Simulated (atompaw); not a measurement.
Au (Z = 79) PAW (atompaw): all-electron and pseudo phase curves

* Element: Au
* Generator: atompaw 4.2.0.5
* Type: PAW
* Functional: PBE
* Relativity: scalar-relativistic
* Frozen core: [Kr] 4d10 4f14
* Valence charge: 19
* Reference configuration: 5s2 5p6 5d10 6s1 6p0
* Partial waves: 5s (bound): rc 1.75 bohr; 6s (bound): rc 2.35 bohr; 5p (bound): rc 1.35 bohr; 6p (bound, empty): rc 2.35 bohr; 5d (bound): rc 2.35 bohr; 5d channel at 4.2 Ry: rc 2.35 bohr
* Local potential: bessel scheme, radius 2.05 bohr
* Core correction: smooth core density matched at 1.40 bohr
* Augmentation charge: besselshape compensation charge, radius 1.75 bohr; PAW radius 2.35 bohr; waves and projectors: custom polynom vanderbiltortho

The phase is arctan(r·u′/u) with u = r·R(r), unwrapped; energies in Ry, scanned from -10 to 5 Ry. A pole is an energy at which the radial function vanishes at the test radius. The pseudo phase is shifted by a multiple of π to meet the all-electron one at the reference energy, and phase errors are pseudo minus all-electron; the curves can meet again beyond the range given. Levels narrower than the energy grid can be missing from the lists of poles.

```csv
channel,radius (bohr),reference energy (Ry),"poles, all-electron","poles, pseudo",unbroken range about the reference energy with phases within 0.05 rad,phase error 1 Ry above the reference energy (rad)
s,2.36,-0.42,"-7.94, 2.54","-7.94, 2.50",the whole range,-0.001
p,2.36,-0.06,"-4.32, 4.62","-4.32, 4.44",the whole range,-0.005
d,2.36,-0.51,0.04,0.05,the whole range,+0.004
```

Phases in the s channel:

| E (Ry) | all-electron | pseudo |
| --- | --- | --- |
| -10.00 | 1.426 | 1.426 |
| -9.76 | 1.424 | 1.424 |
| -9.52 | 1.422 | 1.422 |
| -9.28 | 1.419 | 1.419 |
| -9.04 | 1.416 | 1.416 |
| -8.80 | 1.412 | 1.412 |
| -8.56 | 1.407 | 1.407 |
| -8.32 | 1.399 | 1.399 |
| -8.08 | 1.363 | 1.363 |
| -7.84 | -1.700 | -1.700 |
| -7.60 | -1.725 | -1.725 |
| -7.36 | -1.733 | -1.733 |
| -7.12 | -1.738 | -1.739 |
| -6.88 | -1.743 | -1.744 |
| -6.64 | -1.748 | -1.748 |
| -6.40 | -1.753 | -1.753 |
| -6.16 | -1.758 | -1.758 |
| -5.92 | -1.763 | -1.763 |
| -5.68 | -1.768 | -1.768 |
| -5.44 | -1.774 | -1.774 |
| -5.20 | -1.780 | -1.780 |
| -4.96 | -1.787 | -1.787 |
| -4.72 | -1.794 | -1.794 |
| -4.48 | -1.802 | -1.802 |
| -4.24 | -1.811 | -1.811 |
| -4.00 | -1.821 | -1.821 |
| -3.76 | -1.833 | -1.833 |
| -3.52 | -1.845 | -1.846 |
| -3.28 | -1.860 | -1.860 |
| -3.04 | -1.877 | -1.877 |
| -2.80 | -1.897 | -1.898 |
| -2.56 | -1.921 | -1.922 |
| -2.32 | -1.951 | -1.951 |
| -2.08 | -1.988 | -1.988 |
| -1.84 | -2.035 | -2.036 |
| -1.60 | -2.099 | -2.099 |
| -1.36 | -2.187 | -2.187 |
| -1.12 | -2.316 | -2.316 |
| -0.88 | -2.515 | -2.516 |
| -0.64 | -2.828 | -2.828 |
| -0.40 | -3.263 | -3.263 |
| -0.16 | -3.702 | -3.703 |
| 0.08 | -4.022 | -4.022 |
| 0.32 | -4.227 | -4.227 |
| 0.56 | -4.359 | -4.360 |
| 0.80 | -4.450 | -4.452 |
| 1.04 | -4.516 | -4.517 |
| 1.28 | -4.566 | -4.567 |
| 1.52 | -4.605 | -4.607 |
| 1.76 | -4.637 | -4.639 |
| 2.00 | -4.664 | -4.666 |
| 2.24 | -4.687 | -4.690 |
| 2.48 | -4.708 | -4.711 |
| 2.72 | -4.726 | -4.730 |
| 2.96 | -4.744 | -4.748 |
| 3.20 | -4.760 | -4.764 |
| 3.44 | -4.776 | -4.781 |
| 3.68 | -4.791 | -4.797 |
| 3.92 | -4.806 | -4.814 |
| 4.16 | -4.822 | -4.831 |
| 4.40 | -4.838 | -4.849 |
| 4.64 | -4.856 | -4.869 |
| 4.88 | -4.875 | -4.891 |

Timing: the atompaw run behind this took 7.9 s of wall time on one thread (processor not recorded).
